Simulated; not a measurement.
Geometry optimisation, RHF/STO-3G.

Input:

```yaml
crystal:
  periodic: [false, false, false]
  atoms:
    - { symbol: C, position_ang: [0.02911, 0.1345, -1.42972] }
    - { symbol: Si, position_ang: [-0.20208, -0.76741, 0.19132] }
    - { symbol: C, position_ang: [0.06779, 0.2267, 1.76573] }
    - { symbol: S, position_ang: [0.47772, 1.80391, 1.70025] }
    - { symbol: H, position_ang: [-0.1513, -0.50824, -2.29444] }
    - { symbol: H, position_ang: [-0.49145, -0.9665, -1.20518] }
    - { symbol: H, position_ang: [1.04399, 0.52993, -1.52013] }
    - { symbol: H, position_ang: [-0.56931, -2.16582, 0.35118] }
    - { symbol: H, position_ang: [-0.04607, -0.24118, 2.74226] }
total_charge: 1
basis:
  gaussian: { orbitals: STO-3G }
hamiltonian:
  xc: hf
relax:
  f_tol: 0.02
  max_steps: 50
```

Launched with:

```bash
$ dft run input.yaml --threads 1 --pin off --max-ram 2048MiB --backend cpu --events-out ev --progress --plain --runs-dir out
```

**Question.** Where does it end, and by what steps?

**Answer.** It converged. The force dipped under the threshold on the way, but the program's further checks kept it going. Limits of this set-up: minimal basis, the dipole of an ion depends on the origin. After 16 steps the energy has fallen by 8.954 eV; H6 moved furthest, 1.42 Å. Parted: Si2–H6.

```csv
step,energy less start (eV),largest force component (eV/Å),accepted
0,0.0000,5.727,yes
1,-2.0656,4.182,yes
2,-3.5395,4.962,yes
3,-4.8560,6.576,yes
4,-6.3997,5.899,yes
5,-7.6515,3.476,yes
6,-8.3803,2.683,yes
7,-8.6164,1.728,yes
8,-8.7536,1.793,yes
9,-8.8842,0.662,yes
10,-8.9363,0.375,yes
11,-8.9519,0.189,yes
12,-8.9539,0.037,yes
13,-8.9542,0.010,yes
14,-8.9543,0.022,yes
15,-8.9526,0.126,no
16,-8.9543,0.012,yes
```

```xyz
9
Properties=species:S:1:pos:R:3
C 0.165 -0.327 -1.395
Si -0.323 -0.769 0.325
C 0.049 0.294 1.744
S 0.825 1.686 1.647
H -0.723 -0.238 -2.015
H 0.780 -1.116 -1.818
H 0.712 0.607 -1.426
H -1.024 -2.000 0.541
H -0.302 -0.090 2.697
```

Whether the end is a true minimum wasn't checked by a vibrational analysis.

Run time: 4.9 s on 1 thread of AMD EPYC 9R45 96-Core Processor (Zen 5) (shared host), peak memory 0.12 GiB.
